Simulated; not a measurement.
A set of 12 reactions (redistribution), with CCSD(T)/CBS values in kJ/mol:

```tsv
reaction	ΔE
`CC#[C][GeH2][OH]` + `N=[C](O)[GeH2][NH2]` → `N=[C](O)[GeH2][OH]` + `CC#[C][GeH2][NH2]`	5.5
`B[C]1([AlH2])CC1` + `C[B](C)[GeH3]` → `C[B]([AlH2])[GeH3]` + `BC1(C)CC1`	76.2
`F[CH]([SiH3])[GaH2]` + `CB[SiH2]N` → `C[BH][GaH2]` + `N[SiH2]C(F)[SiH3]`	-17.2
`F[Si](F)(Cl)Cl` + `O[Si](O)(F)O[SiH3]` → `F[Si](F)(Cl)O[SiH3]` + `O[Si](O)(F)Cl`	-4.4
`[OH][GeH2][SiH](O)O` + `[CH3][Ge]([OH])([F])[Cl]` → `[OH][GeH2][SiH](O)F` + `[CH3][Ge]([OH])([OH])[Cl]`	-5.8
`O=C[SiH2]CS` + `B[SiH](O)[SiH3]` → `[SiH3][SiH2]CS` + `B[SiH](O)C=O`	-6.2
`NB(F)[SiH3]` + `C[S][SnH2][Cl]` → `CSB(F)[SiH3]` + `[NH2][SnH2][Cl]`	107.8
`C=[CH][In]([Cl])[Cl]` + `CS[CH2][SnH3]` → `C[S][In]([Cl])[Cl]` + `C=C[CH2][SnH3]`	-103.2
`[SiH3][SiH]1C=CS1` + `B[SiH](C)C` → `C[SiH]1C=CS1` + `B[SiH](C)[SiH3]`	-13.6
`[SiH3]O[SiH2]O[SiH3]` + `O[SiH2][Al]([OH])[OH]` → `O[SiH2][SiH2]O[SiH3]` + `[OH][Al]([OH])[O][SiH3]`	-15.6
`C#C[Si](F)(F)F` + `F[SiH2][SnH3]` → `F[Si](F)(F)[SnH3]` + `C#C[SiH2]F`	1.5
`[Cl][Ga]([Br])[Br]` + `[OH][Cd][Br]` → `[OH][Ga]([Cl])[Br]` + `[Br][Cd][Br]`	-75.5
```

Isolated molecules relaxed with PBE0-D4/def2-TZVP; ΔE leaves out vibrations. CCSD(T)/CBS adds triple-zeta CCSD(T) − MP2 to the extrapolated MP2 energy (def2 sets, frozen cores). This one scheme is used for every species. DFT in def2-TZVPP. B3LYP here is the variant with VWN-RPA as its local correlation; programs differ in this. Elements past krypton have def2 core potentials. For Br, Cd, Ga, Ge, In, Sn outer-core shells are correlated without core-valence functions, which leaves a few kJ/mol of doubt a bond. Scalar relativity is left out up to krypton. One conformer a species, not always the lowest.

**Question.** Give the mean, mean absolute and largest difference (level minus CCSD(T)/CBS, kJ/mol) for: PBE-D4, r2SCAN-D4, PBE0-D4, ωB97X-V, ωB97M-V, B3LYP, HF/def2-TZVPP, MP2/def2-TZVPP, SCS-MP2/def2-TZVPP, CCSD/def2-TZVPP, CCSD(T)/def2-TZVPP, HF/def2-QZVPP, MP2/def2-QZVPP, MP2/CBS(def2). (An estimate is asked.)

**Answer.** The program gave:
| level | mean | mean absolute | largest |
| --- | --- | --- | --- |
| PBE-D4 | -0.6 | 3.5 | 11.6 |
| r2SCAN-D4 | -0.9 | 2.6 | -7.4 |
| PBE0-D4 | -0.6 | 2.0 | -6.0 |
| ωB97X-V | -0.1 | 1.3 | 4.2 |
| ωB97M-V | 0.4 | 2.0 | 4.9 |
| B3LYP | 0.0 | 2.1 | 5.4 |
| HF/def2-TZVPP | -1.2 | 5.4 | -21.5 |
| MP2/def2-TZVPP | 0.8 | 1.8 | 8.4 |
| SCS-MP2/def2-TZVPP | 0.5 | 1.3 | 3.6 |
| CCSD/def2-TZVPP | -0.2 | 1.0 | -2.6 |
| CCSD(T)/def2-TZVPP | -0.1 | 1.4 | -4.0 |
| HF/def2-QZVPP | -1.1 | 5.2 | -20.4 |
| MP2/def2-QZVPP | 0.9 | 1.4 | 9.5 |
| MP2/CBS(def2) | 0.9 | 1.4 | 9.9 |

The largest T1 diagnostic in the set is 0.016, for `B[SiH](O)C=O` (customary mark 0.02).

CCSD(T)/CBS is a level of theory with its own doubt, and the functionals carry their triple-zeta basis error, so these figures describe this set and don't rank the functionals.

Wall-clock times of runs on species here (3 to 14 atoms): PBE-D4/def2-TZVPP single point (48 runs), 1 to 6.5 s each on 2 to 4 threads; r2SCAN-D4/def2-TZVPP single point (48 runs), 1.8 to 10 s each on 2 to 4 threads; B97M-V/def2-TZVPP single point (28 runs), 2.9 to 17 s each on 2 to 4 threads; wB97M-V/def2-TZVPP single point (48 runs), 3.8 to 29 s each on 2 to 4 threads; PBE0-D4/def2-TZVP relaxation (48 runs), 6.5 s to 3.8 min each on 2 to 4 threads, plus one NVIDIA H100 GPU for 6 of the runs; PBE0-D4/def2-TZVP vibrational analysis (27 runs), 11 s to 13 min each on 2 to 4 threads, plus one NVIDIA H100 GPU for 3 of the runs. They ran on various AMD EPYC, Arm Neoverse and Intel Xeon processors (where recorded). Some hosts and some GPUs were shared, so the times are rough. The program was a development build.
